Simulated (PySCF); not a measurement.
Ranking problems on computed properties.

Species are written as SMILES; each is one conformer at its optimised geometry, gas phase, non-relativistic unless stated; the electronic structure was computed with PySCF and density fitting.

Dipoles, sizes and rotational constants follow the conformer. The torsions of the flexible species, by atom-mapped SMILES:
- `[OH:1][CH2:2][CH:3]([SiH3:4])[SiH3:5]`: O1–C2–C3–Si4 41°, H–O1–C2–C3 62°
- `[CH3:1][N:2]([CH3:3])[CH2:4][Si@H:5]([CH3:6])[N:7]([CH3:8])[CH3:9]`: C1–N2–C4–Si5 -60°, N2–C4–Si5–C6 -135°, C4–Si5–N7–C8 55°
- `[CH3:1][CH2:2][CH2:3][Si@@H:4]([F:5])[P:6]([SiH3:7])[SiH3:8]`: C1–C2–C3–Si4 -179°, C2–C3–Si4–F5 63°, C3–Si4–P6–Si7 76°
- `[CH:1]#[C:2][Si@@H:3]1[CH:4]=[C:5]([CH2:6][SiH3:7])[SiH2:8][O:9]1`: C4–C5–C6–Si7 -94°
- `[CH3:1][CH:2]([CH3:3])[NH:4][SiH2:5][CH2:6][N:7]([CH3:8])[CH3:9]`: C1–C2–N4–Si5 -137°, C2–N4–Si5–C6 180°, N4–Si5–C6–N7 36°, Si5–C6–N7–C8 -166°
- `[NH2:1][Si@H:2]([F:3])[NH:4][CH2:5][C:6]([F:7])=[C:8]([F:9])[F:10]`: N1–Si2–N4–C5 171°, Si2–N4–C5–C6 83°, N4–C5–C6–F7 -164°, H–N1–Si2–F3 -43°, H–N1–Si2–F3 179°
- `[CH3:1][C:2](=[O:3])[O:4][SiH2:5][C:6]([CH3:7])=[O:8]`: C1–C2–O4–Si5 -176°, C2–O4–Si5–C6 50°, O4–Si5–C6–C7 -114°
- `[CH3:1][CH2:2][Si@H:3]([CH2:4][Cl:5])[C:6]1([Cl:7])[CH2:8][CH2:9]1`: C1–C2–Si3–C4 175°, C2–Si3–C4–Cl5 67°, C2–Si3–C6–Cl7 60°
- `[SiH3:1][O:2][CH2:3][SiH2:4][SiH2:5][O:6][SiH3:7]`: Si1–O2–C3–Si4 -177°, O2–C3–Si4–Si5 -26°, C3–Si4–Si5–O6 -168°, Si4–Si5–O6–Si7 167°

The conformers of `OCCO[C@@H]1CC[Si@@H](O)C1` aren't listed.

(1) Rank by smallest rotational constant, lowest first (GFN2-xTB).
A. `C#CC1=NC=CN1[SiH3]`
B. `[SiH3]P([Si@H](F)CCC)[SiH3]`
C. `OCC([SiH3])[SiH3]`
D. `C#C[Si@@H]1C=C(C[SiH3])[SiH2]O1`
E. `CN(C)C[Si@H](C)N(C)C`
F. `CC(C)N[SiH2]CN(C)C`

(2) Give the two extremes of that set in cm⁻¹.

(3) Rank by HOMO energy, lowest first (PBE0/pcSseg-1 at GFN2-xTB geometries).
A. `N[Si@H](F)NCC(F)=C(F)F`
B. `CC(C)N[SiH2]CN(C)C`
C. `C(#C)c1nccn1[SiH3]`
D. `CN(C[Si@@H](N(C)C)C)C`
E. `C#C[Si@@H]1C=C(C[SiH3])[SiH2]O1`
F. `CC(=O)O[SiH2]C(C)=O`

(4) Rank by HOMO–LUMO gap, lowest first (PBE0/pcSseg-1 at GFN2-xTB geometries).
A. `CC[Si@H](CCl)C1(Cl)CC1`
B. `CC(=O)O[SiH2]C(C)=O`
C. `C(C1[SiH2]O[Si@@H](C=1)C#C)[SiH3]`
D. `N[Si@H](F)NCC(F)=C(F)F`
E. `C#Cc1nccn1[SiH3]`
F. `CC(C)N[SiH2]CN(C)C`
G. `OCC([SiH3])[SiH3]`
H. `OCCO[C@@H]1CC[Si@@H](O)C1`

(5) Rank by dipole moment, highest first (PBE0/pcSseg-1 at GFN2-xTB geometries).
A. `C#CC1=NC=CN1[SiH3]`
B. `OCC([SiH3])[SiH3]`
C. `[SiH3]OC[SiH2][SiH2]O[SiH3]`
D. `N[Si@H](F)NCC(F)=C(F)F`

Answers

(1) B (0.406 GHz), D (0.515 GHz), F (0.588 GHz), E (0.714 GHz), A (1.056 GHz), C (1.439 GHz).

(2) `CCC[Si@@H](F)P([SiH3])[SiH3]`: 0.0135 cm⁻¹; `OCC([SiH3])[SiH3]`: 0.0480 cm⁻¹.

(3) E (-7.53 eV), A (-7.36 eV), F (-6.86 eV), C (-6.59 eV), B (-6.20 eV), D (-5.50 eV).

(4) B (5.54 eV), E (5.84 eV), C (6.71 eV), F (7.28 eV), D (7.94 eV), A (8.17 eV), H (8.29 eV), G (8.47 eV).

(5) A (3.74 D), D (2.71 D), B (1.69 D), C (1.17 D).

Run times: 11 timed runs behind this (PBE0/pcSseg-1 NMR shielding; inputs of 14 to 27 atoms) took 32 s to 1.9 min of wall time each (median 81 s), on one thread of Arm Neoverse N1 or Arm Neoverse V1. The hosts were shared with other jobs, which can slow a run.
